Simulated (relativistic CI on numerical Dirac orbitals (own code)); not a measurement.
# Forbidden lines of Rf92+

Method of calculation: Dirac-Coulomb-Breit CI, separate exchange-only KLI orbitals for each configuration, model QED (radiative potential, 1s self-energy scaled to tabulated hydrogen-like ionisation energies), unscaled Slater integrals (own radial code, finite nucleus).

Configurations in the expansion (outside the closed core [Ne]): 3s2, 3s.3p, 3p2, 3s.3d, 3d2, 3p.3d, 3p.4s, 3s.4s, 3d.4s, 3s.4p, 3s.4d, 3s.4f, 3s.5s, 3s.5p, 4s2, 3s.5d, 3s.5f, 3s.5g, 3s.6s, 3s.6p, 3s.6d. Levels of other configurations are missing.

```
λ vac (Å)            Lower             Upper  Type   A (s⁻¹)  log gf
   1.4201  3s.3d 3D_3 [13]   3s.5g 3G_5 [74]    E2  7.28e+12   -1.62
   1.4242  3s.3d 1D_2 [14]   3s.5g 1G_4 [75]    E2  6.66e+12   -1.74
   4.1009  3s.3p 3P°_1 [3]  3p.3d 3F°_3 [16]    E2  3.56e+10   -3.20
   4.7421  3s.3p 3P°_0 [2]  3p.3d 3F°_2 [11]    E2  6.61e+09   -3.95
   4.7904  3s.3p 3P°_1 [3]  3p.3d 3F°_2 [11]    E2  9.32e+09   -3.79
   6.1309  3s.3p 3P°_0 [2]   3s.3p 3P°_2 [5]    E2  2.28e+09   -4.19
   6.2119  3s.3p 3P°_1 [3]   3s.3p 3P°_2 [5]    E2  3.33e+09   -4.02
   6.2119  3s.3p 3P°_1 [3]   3s.3p 3P°_2 [5]    M1  3.35e+10   -3.01
```

Terms are leading LS components. Brackets give the number of a level in order of energy, since labels repeat. The list gives strong lines, with weight on those to low levels. Levels whose partners in the same complex of configurations lie outside the list can be far off, and so can their lines. Rates are taken at the computed energies, electric ones in the length gauge.

At this charge energies of transitions that change n are usually good to better than 1 %, and those within a shell (Δn = 0) to a few per cent.

(1) From the table, what is the radiative lifetime of 3s.3p 3P°_2?

Answers

(1) The listed rates from this level add up to about 3.91e+10 s⁻¹, 100 % of its decay; with all channels τ = 2.55e-11 s.

LS names give the leading component of a level, which can be under half, so a name can repeat, a term be missing and a line seem to break the LS rules.

The run behind this took 1.9 s of wall time on one thread (processor not recorded).
